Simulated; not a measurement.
Reaction (formal exchange of groups at a Ga–O bond): `[OH][GaH][Br]` + `O=COC(F)[SiH3]` → `FC([SiH3])[O][GaH][Br]` + `O=CO`

Computed with an electronic-structure code on PBE0-D4/def2-TZVP structures; ΔE is electronic, products minus reactants. CCSD(T)/CBS is the MP2 limit (def2-TZVPP, def2-QZVPP) plus CCSD(T) − MP2 in def2-TZVPP, frozen cores. This one scheme is used for every species. Functionals use def2-TZVPP. For Br, Ga outer-core shells are correlated without core-valence functions, which leaves a few kJ/mol of doubt a bond. Scalar relativity is left out up to krypton. One conformer a species, not always the lowest. Close contacts that the SMILES don't draw, and that count in the energies: Ga···F 2.17 Å in `FC([SiH3])[O][GaH][Br]`.

```json
{"level": "r2SCAN-D4", "ΔE (eV)": "-0.13"}
{"level": "PBE", "ΔE (eV)": "-0.06"}
```

What does CCSD(T)/CBS give? (Best estimate.)

The calculation gave: -0.08 eV. The listed levels differ from it by -0.05, 0.02 eV.

Largest T1 diagnostic among the species: 0.016.

In def2-TZVPP, CCSD(T) changes the Hartree–Fock value by −0.07 eV (the triples alone add −0.02 eV) and MP2 changes it by −0.05 eV. The D4 term adds −0.08 eV with B3LYP and −0.05 eV with PBE0; it sums over pairs of atoms, weighted by their polarisabilities, and B3LYP, whose exchange is more repulsive, gets the larger term.

B3LYP here is the variant with VWN-RPA as its local correlation; programs differ in this.

CCSD(T)/CBS has its own doubt, a few kJ/mol and more with outer-core shells, so smaller differences from it don't rank the levels.

Wall times of runs on species here (5 to 11 atoms): PBE0-D4/def2-TZVPP single point (4 runs), 1.6 to 4.9 s each on 2 to 4 threads, plus one NVIDIA H100 GPU for one of the runs; CCSD(T)/def2-QZVPP single point, 8 min on 2 threads. They ran on various AMD EPYC and Arm Neoverse processors (where recorded). Some hosts and some GPUs were shared, and the program was a development build.
